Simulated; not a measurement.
Gas-phase electronic energies from the program, PBE0-D4/def2-TZVP geometries. CBS: MP2 limit from def2 TZ/QZ plus the TZ coupled-cluster correction, frozen cores. DFT in def2-TZVPP. B3LYP here is the variant with VWN-RPA as its local correlation; programs differ in this. Elements past krypton have def2 core potentials. For Sn outer-core shells are correlated without core-valence functions, which leaves a few kJ/mol of doubt a bond. One conformer a species, not always the lowest.

Reaction (cleavage of the Sn–Si bond): `C[SiH](F)[SnH3]` + `OC(F)(F)F` → `FC(F)(F)[O][SnH3]` + `C[SiH2]F`

Task: Is it downhill or uphill in electronic energy at CCSD(T)/CBS, and by how much? (Best estimate.)

Result: the program gave: Downhill: ΔE = -0.27 eV.

Task: What do these levels give: r2SCAN-D4, PBE0-D4, B3LYP-D4, ωB97M-V, PBE, r2SCAN, PBE0, B3LYP, MP2/def2-TZVPP, CCSD/def2-TZVPP, MP2/def2-QZVPP, HF/CBS(def2)? (Best estimate.)

Result: Computed: r2SCAN-D4 -0.24, PBE0-D4 -0.10, B3LYP-D4 -0.27, ωB97M-V -0.27, PBE -0.11, r2SCAN -0.24, PBE0 -0.11, B3LYP -0.28, MP2/def2-TZVPP -0.28, CCSD/def2-TZVPP -0.27, MP2/def2-QZVPP -0.29, HF/CBS(def2) -0.46 eV.

Largest T1 diagnostic among the species: 0.013.

In def2-TZVPP, CCSD(T) changes the Hartree–Fock value by +0.16 eV (the triples alone add +0.01 eV) and MP2 changes it by +0.14 eV.

Wall times of runs on species here (6 to 11 atoms): PBE0-D4/def2-TZVPP single point (4 runs), 1.6 to 3.5 s each on 2 to 4 threads; CCSD(T)/def2-TZVPP single point (4 runs), 1.9 s to 6.6 min each on 2 to 4 threads, plus one NVIDIA H100 GPU for one of the runs. They ran on various AMD EPYC and Arm Neoverse processors (where recorded). Some hosts and some GPUs were shared, so the times are rough. The program was a development build.
